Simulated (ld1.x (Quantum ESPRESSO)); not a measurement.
## Plane-wave convergence, TM potential for W (Z = 74)

| Property | Result |
| --- | --- |
| Element | tungsten |
| Generator | ld1.x (Quantum ESPRESSO) 7.5 |
| Type | norm-conserving Troullier–Martins (Kleinman–Bylander form) |
| Functional | PBE |
| Relativity | scalar-relativistic |
| Frozen core | [Xe] 4f14 |
| Valence charge | 6 |
| Reference configuration | 5d4 6s2 6p0 |
| Partial waves | 6s (bound): rc 2.75 bohr; 6p (bound, empty): rc 2.90 bohr; 5d (bound): rc 1.55 bohr |
| Local potential | the d channel |
| Core correction | Bessel-smoothed model core inside 0.70 bohr |

The pseudo-atom Hamiltonian at the reference potential is diagonalised in spherical Bessel functions j_l(qr) that vanish at 20 bohr, with q² up to the cutoff. All-electron valence levels (Ry): 6s -0.4199, 6p -0.1001, 5d -0.3293.

**Question.** How do the lowest levels (Ry) of each channel move with the cutoff, and are there ghosts?

**Answer.**

```csv
cutoff (Ry),s #1,s #2,s #3,p #1,p #2,p #3,d #1,f #1,f #2,Σ f·Δε (mRy)
8,-1.6455,-0.4148,0.0018,-0.1000,0.0496,0.1691,-0.0754,0.1094,0.2283,1025.7
12,-2.6292,-0.4184,0.0018,-0.1000,0.0488,0.0963,-0.1979,0.1094,0.2282,528.6
18,-2.9954,-0.4198,0.0018,-0.3346,-0.1000,0.0497,-0.2972,0.1094,0.2282,128.4
25,-3.0252,-0.4198,0.0018,-0.4104,-0.1000,0.0497,-0.3235,0.1094,0.2282,23.3
30,-3.0257,-0.4199,0.0017,-0.4162,-0.1000,0.0497,-0.3282,0.1094,0.2282,4.4
40,-3.0272,-0.4199,0.0017,-0.4169,-0.1000,0.0497,-0.3289,0.1094,0.2282,1.3
50,-3.0281,-0.4199,0.0017,-0.4177,-0.1000,0.0497,-0.3291,0.1094,0.2282,0.6
60,-3.0283,-0.4199,0.0017,-0.4182,-0.1000,0.0497,-0.3292,0.1094,0.2282,0.2
400,-3.0283,-0.4199,0.0017,-0.4183,-0.1000,0.0497,-0.3293,0.1094,0.2282,0.0
```

Result: ghost states, extra bound levels that the all-electron valence spectrum of the same l lacks: s at -41.2 eV, p at -5.7 eV (a true bound ghost makes a file unfit for plane-wave use); 10 mRy is reached at 30 Ry and 1 mRy at 50 Ry.

2 of 7 tests not solved or not reliable.

The run behind this took 1.6 s on one thread (processor not recorded).
